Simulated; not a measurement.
Input:

Input:
```yaml
crystal:
  periodic: [false, false, false]
  atoms:
    - {symbol: B, position_ang: [-1.25234979, -0.14763825, -0.37817777]}
    - {symbol: H, position_ang: [-1.98649362, -0.58966305, 0.49743172]}
    - {symbol: H, position_ang: [-1.47951437, 1.04092505, -0.60263653]}
    - {symbol: H, position_ang: [-1.38937100, -0.83116167, -1.38568259]}
    - {symbol: O, position_ang: [1.18648074, 0.40034332, 0.32488316]}
    - {symbol: C, position_ang: [0.27088034, -0.34744261, 0.13045182]}
basis:
  gaussian:
    orbitals: def2-TZVPD
hamiltonian:
  xc: {name: wB97X}
```

### Question
What final total energy does it print?

### Answer
-139.93291 Eh (wB97X/def2-TZVPD). The basis has 141 functions.
